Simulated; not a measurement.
**A rate constant, worked out**

An elementary step of SnNH₅O, closed shell (SnNH₅O ([NH2][SnH2][OH]) → SnNH₃ ([NH][SnH2]) + H₂O (still joined by a long Sn–O bond); Sn–O, N–H broken or loosened, O–H formed or tightened). The start structure is the reactant molecule, and the electronic barrier above it is 2.212 eV by CCSD(T) at an estimated basis limit (MP2 extrapolated from triple and quadruple zeta, plus CCSD(T) − MP2 in triple zeta). Computed with an electronic-structure code (basis: def2-TZVPP and def2-QZVPP); correlated methods freeze the cores. Filled d shells of the heavier atoms are correlated. Core potentials replace the inner electrons of the atoms past krypton. The def2 sets are not built for correlating such inner shells, so the correlated values are less sure here. Extrapolation: Hartree–Fock as exp(−7.88 √X), correlation as X^−2.97. Harmonic wavenumbers at PBE0-D4/def2-TZVP, in cm⁻¹:

Start: 128, 178, 197, 396, 506, 541, 599, 617, 666, 683, 832, 858, 1568, 1949, 1997, 3552, 3649, 3899.

Saddle: 344i, 274, 320, 400, 432, 496, 570, 690, 706, 723, 926, 1072, 1466, 1893, 1932, 2213, 3522, 3838.

Task: Work out the transition-state-theory rate constant at 600 K from these numbers alone (harmonic vibrations; rotation, path degeneracy and anharmonicity left out), and the Wigner tunnelling factor. Use 1 cm⁻¹ = 1.2398 × 10⁻⁴ eV and k_B = 8.617 × 10⁻⁵ eV/K.

Result: Zero-point energies, half the sums: start 22815/2 cm⁻¹ = 1.4143 eV; saddle, real modes only, 21473/2 cm⁻¹ = 1.3312 eV.
Barrier with zero-point energy: 2.212 + 1.3312 − 1.4143 = 2.1289 eV.
k_BT = 0.05170 eV, so the barrier is 41.17 k_BT.
Vibrational partition functions from the zero-point level, ln q = −Σ ln(1 − exp(−hν/k_BT)): start 5.823, saddle 3.794.
k = (k_BT/h) exp(ln q‡ − ln q) exp(−E0/k_BT), with log₁₀(k_BT/h in s⁻¹) = 13.10: log₁₀ k = 13.10 + (-2.029 − 41.17)/2.3026 = -5.66, so k ≈ 2 × 10^(-6) s⁻¹.
Wigner factor: 1 + (hν‡/k_BT)²/24 = 1 + (0.82)²/24 = 1.03. A change of 1 kcal/mol (0.043 eV) in the barrier would change k by a factor of 2.3 at this temperature.

T1 diagnostic: at most 0.021.

Labels in which every atom is bracketed show which atoms are joined, not bond orders.

For scale, one of the runs: CCSD(T)/def2-TZVPP, 182 basis functions, launched by `dft run in.yaml --threads 4 --pin off --events-out ev --progress --plain --max-ram 9574MiB`. Time: 45 s of wall clock on 4 CPU threads of an Arm Neoverse V2; the host was shared. Peak host memory: 2.1 GiB.
